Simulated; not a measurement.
A set of 12 reactions (substitution), with CCSD(T)/CBS values in kJ/mol:

```tsv
reaction	ΔE
`BC/N=C/[SeH]` + `O[SiH3]` → `BCO[SiH3]` + `N=C[SeH]`	40.4
`C=C[CH2][AlH][Cl]` + `[GeH3][SeH]` → `C=C[Se][GeH3]` + `[CH3][AlH][Cl]`	5.6
`CBS[SiH3]` + `O[Si]([SiH3])(Cl)Cl` → `CO[Si]([SiH3])(Cl)Cl` + `BS[SiH3]`	100.1
`OC[CH2][SnH3]` + CH₃SH → `CS[CH2][SnH3]` + CH₃OH	10.6
`C[Si]1(Cl)CS1` + `[CH3][GeH]([SH])[Cl]` → `C[S][GeH]([CH3])[Cl]` + `Cl[SiH]1CS1`	72.4
`[CH3][Mg][NH2]` + `NC(N)O` → `CNC(N)O` + `[NH2][MgH]`	58.5
`N=C(F)O[SiH3]` + `C=N` → `C=NC(=N)F` + `O[SiH3]`	-17.3
`CC(C)(F)C=O` + H₂S → `CC(C)(F)S` + `C=O`	47.6
`CCC(O)(F)F` + HCl → `OC(F)(F)Cl` + `CC`	67.1
`OC(F)F` + `C[SiH2]O` → `C[SiH2]OC(F)F` + H₂O	1.7
`N#CBF` + `OCO` → `N#COCO` + `BF`	133.3
`CB1N=C1C` + `O[Si]O` → `CO[Si]O` + `CC1=NB1`	107.9
```

Gas-phase electronic energies from the program, PBE0-D4/def2-TZVP geometries. CBS: MP2 limit from def2 TZ/QZ plus the TZ coupled-cluster correction, frozen cores. This one scheme is used for every species. DFT in def2-TZVPP. B3LYP here is the variant with VWN-RPA as its local correlation; programs differ in this. Elements past krypton have def2 core potentials. For Ge, Mg, Se, Sn outer-core shells are correlated without core-valence functions, which leaves a few kJ/mol of doubt a bond. Scalar relativity is left out up to krypton. One conformer a species, not always the lowest.

(1) Give the mean, mean absolute and largest difference (level minus CCSD(T)/CBS, kJ/mol) for: PBE-D4, r2SCAN-D4, B3LYP-D4, ωB97M-V, B2PLYP, PBE, r2SCAN, B3LYP, HF/def2-TZVPP, MP2/def2-TZVPP, MP2/def2-QZVPP, HF/CBS(def2), MP2/CBS(def2), CCSD/CBS(def2). (Estimate.)

The largest T1 diagnostic in the set is 0.015, for `C=O` (customary mark 0.02).

CCSD(T)/CBS is a level of theory with its own doubt, and the functionals carry their triple-zeta basis error, so these figures describe this set and don't rank the functionals.

## Answers

(1) The calculation gave: 
```tsv
level	mean	mean absolute	largest
PBE-D4	-2.9	5.3	-19.1
r2SCAN-D4	-0.5	5.4	-15.6
B3LYP-D4	-4.3	5.2	-14.1
ωB97M-V	-0.5	4.4	-8.8
B2PLYP	-1.9	3.6	-8.5
PBE	-2.3	5.2	-19.1
r2SCAN	-0.4	5.5	-15.2
B3LYP	-3.2	5.5	-13.1
HF/def2-TZVPP	-3.9	8.5	-19.7
MP2/def2-TZVPP	1.1	2.1	5.9
MP2/def2-QZVPP	1.3	2.5	6.6
HF/CBS(def2)	-4.1	8.4	-19.1
MP2/CBS(def2)	1.5	3.3	7.2
CCSD/CBS(def2)	0.5	1.1	1.9
```

Wall times of runs on species here (2 to 13 atoms): PBE-D4/def2-TZVPP single point (47 runs), 0.2 to 15 s each on 2 to 4 threads, plus one NVIDIA H100 GPU for one of the runs; r2SCAN-D4/def2-TZVPP single point (47 runs), 0.45 to 21 s each on 2 to 4 threads, plus one NVIDIA H100 GPU for one of the runs; MP2/def2-QZVPP single point (32 runs), 3.7 to 57 s each on 2 to 4 threads, plus one NVIDIA H100 GPU for 2 of the runs; PBE0-D4/def2-TZVP vibrational analysis (37 runs), 0.8 s to 3.4 min each on 2 to 4 threads, plus one NVIDIA H100 GPU for 2 of the runs. They ran on various AMD EPYC, Arm Neoverse and Intel Xeon processors (where recorded). Some hosts and some GPUs were shared, so the times are rough. The program was a development build.
